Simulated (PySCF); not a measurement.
Isomers of C5H10OSi, from PBE0-D3(BJ)/def2-SVP geometry optimisation, gas phase in PySCF 2.14.0. One conformer each, no zero-point energy, no frequencies.

**Question.** Which is lowest in electronic energy at this level?
A. `[CH2:1]=[CH:2][O:3][C:4](=[CH2:5])[CH2:6][SiH3:7]` with C1–C2–O3–C4 -151°, C2–O3–C4–C5 21°, O3–C4–C6–Si7 69°: A = 3628, B = 1203, C = 995.9 MHz, dipole 0.62 D
B. `[CH2:1]=[CH:2]/[CH:3]=[CH:4]\[O:5][SiH2:6][CH3:7]` with C1–C2–C3–C4 180°, C3–C4–O5–Si6 179°, C4–O5–Si6–C7 -179°: A = 5753, B = 855.6, C = 755.0 MHz, dipole 1.86 D
C. `[SiH3:1][O:2][CH2:3][C@:4]12[CH2:5][C@H:6]1[CH2:7]2` with Si1–O2–C3–C4 178°, O2–C3–C4–C5 -94°: A = 7011, B = 955.4, C = 917.9 MHz, dipole 1.48 D
D. `[CH3:1][O:2]/[CH:3]=[CH:4]/[C@@H:5]1[CH2:6][SiH2:7]1` with C1–O2–C3–C4 1°, C3–C4–C5–C6 -9°: A = 5974, B = 941.9, C = 900.1 MHz, dipole 1.05 D
E. `[CH3:1][C:2]#[C:3][Si@@H:4]([OH:5])[CH2:6][CH3:7]` with C3–Si4–O5–H -45°, C3–Si4–C6–C7 -59°: A = 3085, B = 1120, C = 944.8 MHz, dipole 2.21 D
F. `[CH3:1]/[CH:2]=[CH:3]\[CH:4]=[CH:5]/[O:6][SiH3:7]` with C2–C3–C4–C5 180°, C4–C5–O6–Si7 -168°: A = 10171, B = 709.0, C = 672.1 MHz, dipole 1.10 D

**Answer.** E. That is `C(#C[Si@@H](O)CC)C`, 4.0 kcal/mol below the next.

| SMILES | mapped SMILES | E (Eh) | relative (kcal/mol) | relative (kJ/mol) | dipole (D) |
| --- | --- | --- | --- | --- | --- |
| CC#C[Si@@H](O)CC | [CH3:1][C:2]#[C:3][Si@@H:4]([OH:5])[CH2:6][CH3:7] | -560.54852 | 0.0 | 0.0 | 2.21 |
| C=C/C=C\O[SiH2]C | [CH2:1]=[CH:2]/[CH:3]=[CH:4]\[O:5][SiH2:6][CH3:7] | -560.54215 | 4.0 | 16.7 | 1.86 |
| C/C=C\C=C/O[SiH3] | [CH3:1]/[CH:2]=[CH:3]\[CH:4]=[CH:5]/[O:6][SiH3:7] | -560.52847 | 12.6 | 52.6 | 1.10 |
| [SiH3]OC[C@]12C[C@H]1C2 | [SiH3:1][O:2][CH2:3][C@:4]12[CH2:5][C@H:6]1[CH2:7]2 | -560.49114 | 36.0 | 150.7 | 1.48 |
| C=COC(=C)C[SiH3] | [CH2:1]=[CH:2][O:3][C:4](=[CH2:5])[CH2:6][SiH3:7] | -560.48766 | 38.2 | 159.8 | 0.62 |
| CO/C=C/[C@@H]1C[SiH2]1 | [CH3:1][O:2]/[CH:3]=[CH:4]/[C@@H:5]1[CH2:6][SiH2:7]1 | -560.47012 | 49.2 | 205.9 | 1.05 |

As drawn, the lowest has a C≡C bond, an O–H bond and an Si–O bond, which the highest lacks; the highest has a three-membered ring and a C=C bond outside aromatic rings, which the lowest lacks.

Run times: 6 timed runs behind this (PBE0-D3(BJ)/def2-SVP geometry optimisation; inputs of 17 atoms) took 78 s to 4 min of wall time each (median 1.8 min), on one thread of various Arm Neoverse processors (where recorded). Some hosts were shared, so the times are rough.
